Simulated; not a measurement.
Reactions of C₂H₅BSe (`CBC=[Se]`).

Calculated with an electronic-structure code (gas phase, PBE0-D4/def2-TZVP geometries, no zero-point term in ΔE). CCSD(T)/CBS adds triple-zeta CCSD(T) − MP2 to the extrapolated MP2 energy (def2 sets, frozen cores). This one scheme is used for every species. For Br, Se outer-core shells are correlated without core-valence functions, which leaves a few kJ/mol of doubt a bond. Scalar relativity is left out up to krypton. Each species was taken in one conformer, which may not be the lowest. Close contacts that the SMILES don't draw, and that count in the energies: S···B 2.13 Å in `CB[SiH](O)S`.

Problem. Order these by ΔE at CCSD(T)/CBS, lowest first. (Best estimate.)
A. `CBC=[Se]` + `CBN` → `CB(N)C=[Se]` + `BC`
B. `CBC=[Se]` + `OC=[Se]` → `CBOC=[Se]` + `C=[Se]`
C. `CBC=[Se]` + dimethylamine → `CBN(C)C` + `C=[Se]`
D. `CBC=[Se]` + `CBO` → `CBOC=[Se]` + `BC`
E. `CBC=[Se]` + `C=CBr` → `C=C(Br)BC` + `C=[Se]`
F. `CBC=[Se]` + `O[SiH2]S` → `CB[SiH](O)S` + `C=[Se]`
G. `CBC=[Se]` + `N[SiH](F)OCF` → `CBO[SiH](N)F` + `FCC=[Se]`

Solution. G (-140.4 kJ/mol), C (-121.8 kJ/mol), B (-96.7 kJ/mol), E (-6.3 kJ/mol), A (+12.3 kJ/mol), F (+60.3 kJ/mol), D (+83.0 kJ/mol).

Largest T1 diagnostic: 0.018, for `CBC=[Se]`.

Wall-clock times of runs on species here: PBE0-D4/def2-TZVP vibrational analysis (12 runs), 11 s to 3.2 min each. They ran on 2 to 4 threads of various AMD EPYC and Arm Neoverse processors (where recorded), plus one NVIDIA H100 GPU for one of the runs. Some shared hosts and GPUs; development build.
